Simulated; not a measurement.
`BB[SiH2]C` + `N[SiH2]F` → `C[SiH2]N[SiH2]F` + `BB`  (cleavage of the Si–B bond)

Computed with an electronic-structure code on PBE0-D4/def2-TZVP structures; ΔE is electronic, products minus reactants. CCSD(T)/CBS is the MP2 limit (def2-TZVPP, def2-QZVPP) plus CCSD(T) − MP2 in def2-TZVPP, frozen cores. Functionals use def2-TZVPP. One conformer a species, not always the lowest.

```
         level  ΔE (kcal/mol)
        r2SCAN          -12.9
MP2/def2-TZVPP          -17.1
```

Problem. What does CCSD(T)/CBS give? (Estimate.)

Solution. Computed: -15.5 kcal/mol. The listed levels differ from it by 2.6, -1.6 kcal/mol.

Largest T1 diagnostic among the species: 0.013.

From PBE to PBE0 (25 % exact exchange), in def2-TZVPP and without D4, ΔE moves by −2.1 kcal/mol. The D4 term adds −1.0 kcal/mol with B3LYP and −0.6 kcal/mol with PBE0; it sums over pairs of atoms, weighted by their polarisabilities, and B3LYP, whose exchange is more repulsive, gets the larger term. In def2-TZVPP, CCSD(T) changes the Hartree–Fock value by +4.3 kcal/mol (the triples alone add +0.6 kcal/mol) and MP2 changes it by +2.7 kcal/mol.

B3LYP here is the variant with VWN-RPA as its local correlation; programs differ in this.

CCSD(T)/CBS has its own doubt, a few kJ/mol and more with outer-core shells, so smaller differences from it don't rank the levels.

Wall times of runs on species here (6 to 13 atoms): PBE0-D4/def2-TZVPP single point (4 runs), 0.75 to 4.3 s each; CCSD(T)/def2-TZVPP single point (4 runs), 2.3 s to 10 min each. They ran on 2 to 4 threads of Arm Neoverse V1 (where recorded). Some hosts were shared, so the times are rough. The program was a development build.
